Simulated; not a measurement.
Results of a calculation; reference values are marked as such.
Ionisation ladder of beryllium, from Be I to Be IV. Each ion is in the ground configuration listed by NIST, and IE = E(next ion) - E(this ion), with E = 0 for the bare nucleus. Code: a radial shooting solver on a logarithmic mesh with Libxc functionals. Model: scalar-relativistic Kohn-Sham, PBEsol, spin-polarised, spherical densities, finite nucleus; open shells are filled with parallel spins first; Fermi nuclear charge, rms radius 2.519 fm.

[
 {"species": "Be I", "configuration": "[He] 2s2", "IE, Delta-SCF (eV)": "8.894", "-e(HOMO) (eV)": "5.543", "HOMO": "2s", "<r> HOMO (bohr)": "2.61", "IE, NIST (eV)": "9.323", "kind": "exp.", "error (eV)": "-0.428"},
 {"species": "Be II", "configuration": "[He] 2s1", "IE, Delta-SCF (eV)": "18.289", "-e(HOMO) (eV)": "14.343", "HOMO": "2s up", "<r> HOMO (bohr)": "2.26", "IE, NIST (eV)": "18.211", "kind": "exp.", "error (eV)": "+0.078"},
 {"species": "Be III", "configuration": "[He]", "IE, Delta-SCF (eV)": "152.50", "-e(HOMO) (eV)": "131.39", "HOMO": "1s", "<r> HOMO (bohr)": "0.419", "IE, NIST (eV)": "153.90", "kind": "theory", "error (eV)": "-1.4"},
 {"species": "Be IV", "configuration": "1s1", "IE, Delta-SCF (eV)": "215.84", "-e(HOMO) (eV)": "191.37", "HOMO": "1s up", "<r> HOMO (bohr)": "0.379", "IE, NIST (eV)": "217.72", "kind": "theory", "error (eV)": "-1.9"}
]

Reference values: NIST Atomic Spectra Database (exp. = measured, semi-emp. = semi-empirical, theory = theoretical value adopted there). The ionisation energy per charge of the ion left behind rises most, in proportion, at Be III ([He]), from 9.144 to 50.833 eV.

Timing: 4 timed runs behind this took 0.03 to 0.06 s of wall time each, on one thread (processor not recorded).
